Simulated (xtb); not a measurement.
Species: C₂H₅O, SMILES `[CH2]OC` (charge 0, multiplicity 2).

Q: Give a relaxed geometry from GFN2-xTB (xtb).

A: Several could match; the one computed here: the end point of this relaxation (other conformers can exist; outside a Z-matrix the atoms follow the SMILES, hydrogens last).
Z-matrix (Å, degrees):
```
O
C 1 1.3616
H 2 1.0712 1 113.65
H 2 1.0757 3 121.34 1 -153.50
C 1 1.4024 2 115.79 3 -173.32
H 5 1.0888 1 106.86 2 177.97
H 5 1.0961 6 109.41 1 -120.44
H 5 1.0962 6 109.54 7 -118.95
```
